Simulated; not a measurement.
Charge is removed step by step from the 6p3/2 level of Rf+, starting from [Hg] 5f14 6p(1/2: 2, 3/2: 4) 6d1 7s2. Calculated with a radial shooting solver on a logarithmic mesh with Libxc functionals: Dirac Kohn-Sham, PBE, spin-unpolarised, spherical densities, finite nucleus; open shells fill j = l - 1/2 first; Fermi nuclear charge, rms radius 5.95 fm (estimated from 0.836 A^(1/3) + 0.57 fm).

removed (e),E - E(0) (eV),eigenvalue (eV),E minus straight line (eV)
0,0.000,-37.053,0.000
0.25,9.625,-39.957,-1.122
0.5,19.985,-42.939,-1.507
0.75,31.100,-45.989,-1.139
1,42.985,-49.100,0.000

Removing the whole electron costs 42.985 eV by Delta-SCF, against 37.053 eV from minus the eigenvalue at the starting occupation. Slater's transition state (half an electron removed) gives 42.939 eV. Integrating minus the eigenvalue over the occupation (Janak's theorem) gives 42.985 eV. The mean slope of the eigenvalue, de/dn, is 12.0 eV per electron.

Time and hardware: 5 timed runs behind this needed 0.21 to 0.23 s of wall time each (median 0.22 s), on one thread (processor not recorded).
